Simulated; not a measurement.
Reactions of C$_{2}$H$_{7}$InO, SMILES `[CH3][In]([CH3])[OH]`.

Program: an electronic-structure code. Geometries: PBE0-D4/def2-TZVP. ΔE: electronic, gas phase. CCSD(T)/CBS is the MP2 limit (def2-TZVPP, def2-QZVPP) plus CCSD(T) − MP2 in def2-TZVPP, frozen cores. This one scheme is used for every species. Functionals use def2-TZVPP. Elements past krypton have def2 core potentials. For Ga, I, In, Ti outer-core shells are correlated without core-valence functions, which leaves a few kJ/mol of doubt a bond. Scalar relativity is left out up to krypton. One conformer a species, not always the lowest.

```json
{"reaction": "`[CH3][In]([CH3])[OH]` + `C#[C][GaH2]` → `[CH3][In]([OH])[GaH2]` + `C#CC`", "r2SCAN-D4 (kcal/mol)": "-5.6", "MP2/CBS(def2) (kcal/mol)": "-1.9", "HF/CBS(def2) (kcal/mol)": "-4.5", "CCSD(T)/CBS(def2) (kcal/mol)": "-2.8"}
{"reaction": "`[CH3][In]([CH3])[OH]` + `[CH3][AlH][I]` → `[CH3][In]([CH3])[CH3]` + `[OH][AlH][I]`", "r2SCAN-D4 (kcal/mol)": "-15.4", "MP2/CBS(def2) (kcal/mol)": "-16.3", "HF/CBS(def2) (kcal/mol)": "-17.7", "CCSD(T)/CBS(def2) (kcal/mol)": "-15.7"}
{"reaction": "`[CH3][In]([CH3])[OH]` + `BC[SiH](O)F` → `[CH3][In]([OH])[OH]` + `BC[SiH](C)F`", "r2SCAN-D4 (kcal/mol)": "12.4", "MP2/CBS(def2) (kcal/mol)": "13.1", "HF/CBS(def2) (kcal/mol)": "14.9", "CCSD(T)/CBS(def2) (kcal/mol)": "12.7"}
{"reaction": "`[CH3][In]([CH3])[OH]` + `[Cl][Al]1[CH2][CH2]1` → `[CH3][In]([OH])[Cl]` + `[CH3][Al]1[CH2][CH2]1`", "r2SCAN-D4 (kcal/mol)": "2.5", "MP2/CBS(def2) (kcal/mol)": "4.2", "HF/CBS(def2) (kcal/mol)": "0.4", "CCSD(T)/CBS(def2) (kcal/mol)": "3.7"}
{"reaction": "`[CH3][In]([CH3])[OH]` + `[SiH3][BH][GaH2]` → `[CH3][In]([OH])[GaH2]` + `CB[SiH3]`", "r2SCAN-D4 (kcal/mol)": "-20.7", "MP2/CBS(def2) (kcal/mol)": "-19.6", "HF/CBS(def2) (kcal/mol)": "-22.8", "CCSD(T)/CBS(def2) (kcal/mol)": "-19.1"}
{"reaction": "`[CH3][In]([CH3])[OH]` + `C[CH](F)[InH2]` → `[CH3][In]([OH])[F]` + `C[CH](C)[InH2]`", "r2SCAN-D4 (kcal/mol)": "-28.5", "MP2/CBS(def2) (kcal/mol)": "-33.1", "HF/CBS(def2) (kcal/mol)": "-29.6", "CCSD(T)/CBS(def2) (kcal/mol)": "-30.7"}
{"reaction": "`[CH3][In]([CH3])[OH]` + `CC1=CC(C(F)(F)F)=[O+][Ti-]([OH])([OH])([OH])[O]1` → `CC1=CC(C(F)(F)F)=[O+][In-]([CH3])([CH3])[O]1` + `[OH][Ti]([OH])([OH])[OH]`", "r2SCAN-D4 (kcal/mol)": "-14.6", "MP2/CBS(def2) (kcal/mol)": "-15.8", "HF/CBS(def2) (kcal/mol)": "-17.8", "CCSD(T)/CBS(def2) (kcal/mol)": "-14.3"}
{"reaction": "`[CH3][In]([CH3])[OH]` + `NCCO` → `[CH3][In]([OH])[OH]` + `CCCN`", "r2SCAN-D4 (kcal/mol)": "-21.5", "MP2/CBS(def2) (kcal/mol)": "-23.2", "HF/CBS(def2) (kcal/mol)": "-21.3", "CCSD(T)/CBS(def2) (kcal/mol)": "-22.2"}
{"reaction": "`[CH3][In]([CH3])[OH]` + `CNCCN` → `[CH3][In]([NH2])[OH]` + `CCCNC`", "r2SCAN-D4 (kcal/mol)": "-11.9", "MP2/CBS(def2) (kcal/mol)": "-14.1", "HF/CBS(def2) (kcal/mol)": "-12.9", "CCSD(T)/CBS(def2) (kcal/mol)": "-13.4"}
```

Largest T1 diagnostic: 0.024, for `[OH][Ti]([OH])([OH])[OH]`.

Wall-clock times of runs on species here (5 to 23 atoms): PBE0-D4/def2-TZVPP single point (26 runs), 0.75 to 7.5 s each on 2 to 11 threads, plus one NVIDIA H100 GPU for 2 of the runs; MP2/def2-QZVPP single point (24 runs), 3.8 to 55 s each on 2 to 11 threads, plus one NVIDIA H100 GPU for 4 of the runs; PBE0-D4/def2-TZVP relaxation (26 runs), 4.6 to 98 s each on 2 to 11 threads, plus one NVIDIA H100 GPU for 3 of the runs; PBE0-D4/def2-TZVP vibrational analysis (23 runs), 21 s to 10 min each on 2 to 4 threads, plus one NVIDIA H100 GPU for one of the runs. They ran on various AMD EPYC, Arm Neoverse and Intel Xeon processors (where recorded). Some hosts and some GPUs were shared, so the times are rough. The program was a development build.
